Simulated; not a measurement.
Reactions of C$_{3}$H$_{8}$Si (`C=CC[SiH3]`).

Gas-phase electronic energies from the program, PBE0-D4/def2-TZVP geometries. CCSD(T)/CBS adds triple-zeta CCSD(T) − MP2 to the extrapolated MP2 energy (def2 sets, frozen cores). This one scheme is used for every species. DFT in def2-TZVPP. Elements past krypton have def2 core potentials. For Mg, Te outer-core shells are correlated without core-valence functions, which leaves a few kJ/mol of doubt a bond. Each species was taken in one conformer, which may not be the lowest.

```json
{"reaction": "`C=CC[SiH3]` + `O=C([SiH3])S` → `O=C([SiH3])S[SiH3]` + `C=CC`", "PBE0-D4 (eV)": "-0.68", "HF/CBS(def2) (eV)": "-0.69"}
{"reaction": "`C=CC[SiH3]` + `CCN` → `C=CNCC` + `C[SiH3]`", "PBE0-D4 (eV)": "-0.13", "HF/CBS(def2) (eV)": "-0.07"}
{"reaction": "`C=CC[SiH3]` + `CC[Si]O` → `CC[Si]O[SiH3]` + `C=CC`", "PBE0-D4 (eV)": "-0.92", "HF/CBS(def2) (eV)": "-1.28"}
{"reaction": "`C=CC[SiH3]` + `[NH2][AlH][SiH3]` → `[NH2][Al]([SiH3])[CH2][SiH3]` + `C=C`", "PBE0-D4 (eV)": "-0.49", "HF/CBS(def2) (eV)": "-0.43"}
{"reaction": "`C=CC[SiH3]` + H₂ → `C[SiH3]` + `C=C`", "PBE0-D4 (eV)": "-0.54", "HF/CBS(def2) (eV)": "-0.82"}
{"reaction": "`C=CC[SiH3]` + `NBO` → `NBO[SiH3]` + `C=CC`", "PBE0-D4 (eV)": "-0.88", "HF/CBS(def2) (eV)": "-1.23"}
{"reaction": "`C=CC[SiH3]` + `CC(O)NC=O` → `CC(O)N[SiH3]` + `C=CCC=O`", "PBE0-D4 (eV)": "0.19", "HF/CBS(def2) (eV)": "-0.04"}
{"reaction": "`C=CC[SiH3]` + `C[O][Mg][OH]` → `C[O][Mg][O][SiH3]` + `C=CC`", "PBE0-D4 (eV)": "-1.23", "HF/CBS(def2) (eV)": "-1.61"}
{"reaction": "`C=CC[SiH3]` + H₂Te → `C=CC[TeH]` + SiH₄", "PBE0-D4 (eV)": "0.32", "HF/CBS(def2) (eV)": "0.34"}
{"reaction": "`C=CC[SiH3]` + `N[SiH2]S` → `N[SiH2]S[SiH3]` + `C=CC`", "PBE0-D4 (eV)": "-0.74", "HF/CBS(def2) (eV)": "-0.72"}
```

**Question.** Give the CCSD(T)/CBS values in the same order. (Best estimate.)

**Answer.** Computed: -0.70, -0.04, -1.02, -0.53, -0.57, -0.98, 0.03, -1.35, 0.25, -0.72 eV.

Largest T1 diagnostic: 0.017, for `O=C([SiH3])S`.

Wall times of runs on species here (2 to 15 atoms): PBE0-D4/def2-TZVPP single point (25 runs), 0.05 to 4.2 s each on 2 to 4 threads, plus one NVIDIA H100 GPU for 2 of the runs; PBE0-D4/def2-TZVP vibrational analysis (18 runs), 0.15 s to 3.1 min each on 2 to 4 threads. They ran on various AMD EPYC, Arm Neoverse and Intel Xeon processors (where recorded). Some hosts and some GPUs were shared, so the times are rough. The program was a development build.
